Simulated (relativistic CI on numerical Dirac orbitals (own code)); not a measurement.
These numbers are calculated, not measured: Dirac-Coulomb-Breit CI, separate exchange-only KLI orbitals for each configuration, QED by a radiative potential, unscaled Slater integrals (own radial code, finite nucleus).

The strongest absorption lines from the ground level of an ion, among the configurations computed and to levels below about 562 eV (vacuum wavelength in Å, gf): 25.607 (2.3), 26.934 (2.9), 36.777 (0.89), 37.272 (2.7), 37.441 (2.7), 39.564 (2.2), 44.284 (0.66), 45.274 (0.7).

Problem. Which ion is it?
A. Ra⁵²⁺
B. Ra⁵⁰⁺
C. Cm⁵⁸⁺
D. Hg⁴²⁺

Solution. B. Ra⁵⁰⁺ has 38 electrons and the ground level 4s2.4p6.4d2 3F_2; the strongest line goes to 4s2.4p5.4d3 3F°_2. The pattern of lines fixes the number of electrons, and along that sequence the line energies rise steadily with the charge (about as its square where n changes within one kind of shell, about linearly where n is kept but much faster in heavy ions where fine structure, which grows about as Z⁴, sets the gap, and irregularly where shells cross), which fixes Z. Configurations outside the model, such as inner-shell arrays, can give stronger lines. At this charge energies of transitions that change n are usually good to better than 1 %, and those within a shell (Δn = 0) to a few per cent.

LS names give the leading component of a level, which can be under half, so a name can repeat, a term be missing and a line seem to break the LS rules.

Run time: the run behind this took 2.2 s of wall time on one thread of Arm Neoverse N1. The host was shared with other jobs.
